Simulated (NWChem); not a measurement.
```json
[
 {"": "A", "SMILES": "[O+]#[C-]->[Au][SH]", "formula": "CHAuOS", "geometry optimised at": "PBE-D3(BJ)/def2-SVP"},
 {"": "B", "SMILES": "[Al]([OH])([NH2])[NH2]", "formula": "AlN2H5O", "geometry optimised at": "PBE-D3(BJ)/def2-SVP"},
 {"": "C", "SMILES": "OCB(F)O", "formula": "CH4BFO2", "geometry optimised at": "PBE0/def2-SVP"},
 {"": "D", "SMILES": "[Si](F)(F)(I)F", "formula": "SiIF3", "geometry optimised at": "PBE0/def2-SVP"}
]
```

Question: Rank by dipole moment, lowest first, as NWChem gives it at LRC-wPBEh/def2-SVP; def2 core potentials past Kr. Flexible species stand in one conformer each, which need not be the lowest.

Answer: D (1.22 D), B (1.70 D), C (2.46 D), A (3.54 D)
